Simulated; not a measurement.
Consider the ligand exchange at the As–O bond: `O[AsH][SiH3]` + CH₃OH → `CO[AsH][SiH3]` + H₂O.

Calculated with an electronic-structure code (gas phase, PBE0-D4/def2-TZVP geometries, no zero-point term in ΔE). CCSD(T)/CBS is the MP2 limit (def2-TZVPP, def2-QZVPP) plus CCSD(T) − MP2 in def2-TZVPP, frozen cores. This one scheme is used for every species. DFT in def2-TZVPP. For As outer-core shells are correlated without core-valence functions, which leaves a few kJ/mol of doubt a bond. Scalar relativity is left out up to krypton. One conformer a species, not always the lowest.

`O[AsH][SiH3]`:

```xyz
8

O     1.718    0.837   -0.341
As    0.403    0.864    0.908
Si   -1.054   -0.560   -0.309
H     2.135    1.702   -0.344
H     0.923   -0.311    1.741
H    -2.108   -1.036    0.628
H    -0.327   -1.719   -0.884
H    -1.690    0.224   -1.399
```

CH₃OH:

Cartesian coordinates in Å:
```
C 0.058 -0.190 0.296
O -0.638 0.670 -0.578
H -0.558 -0.307 1.187
H 1.027 0.222 0.604
H 0.222 -1.184 -0.138
H -0.112 0.789 -1.371
```

`CO[AsH][SiH3]`:

Z-matrix (Å, degrees):
```
C
O 1 1.409
H 1 1.092 2 107.4
H 1 1.098 2 111.7 3 -118.8
H 1 1.098 2 112.2 3 119.2
As 2 1.809 1 114.9 3 -171.1
Si 6 2.372 2 93.0 1 -176.4
H 6 1.539 2 97.7 1 -84.9
H 7 1.484 6 111.6 2 47.1
H 7 1.485 6 109.0 2 -74.5
H 7 1.488 6 107.2 2 167.6
```

H₂O:

Z-matrix (Å, degrees):
```
O
H 1 0.960
H 1 0.960 2 105.1
```

| species | RPA@PBE/def2-TZVPP energy (Eh) |
| --- | --- |
| `O[AsH][SiH3]` | -2601.95687 |
| CH₃OH | -115.76715 |
| `CO[AsH][SiH3]` | -2641.27009 |
| H₂O | -76.45633 |

(1) Work out ΔE.

Largest T1 diagnostic among the species: 0.012.

## Answers

(1) ΔE = (-2641.27009) + (-76.45633) − (-2601.95687) − (-115.76715) = -0.00240 Eh = -0.07 eV. CCSD(T)/CBS gives -0.09 eV.

Leaving LDA and LC-ωPBE aside and taking each functional with its dispersion term where it has one, the values, not all of them listed here, spread over 0.03 eV, from BLYP-D4 to ωB97X-V. LDA lies −0.05 eV from PBE without D4. In def2-TZVPP, CCSD(T) changes the Hartree–Fock value by −0.10 eV (the triples alone add −0.02 eV) and MP2 changes it by −0.12 eV.

Wall-clock times of runs on species here (3 to 11 atoms): BLYP-D4/def2-TZVPP single point (4 runs), 0.2 to 5.5 s each on 2 threads; CCSD(T)/def2-TZVPP single point (4 runs), 0.3 to 77 s each on 2 threads, plus one NVIDIA H100 GPU for one of the runs; MP2/def2-QZVPP single point (2 runs), 5.5 to 20 s each on 2 threads, plus one NVIDIA H100 GPU for one of the runs; PBE0-D4/def2-TZVP vibrational analysis (4 runs), 0.8 s to 13 min each on 2 threads. The processor was Arm Neoverse V1 (where recorded). Some hosts and some GPUs were shared, and the program was a development build.
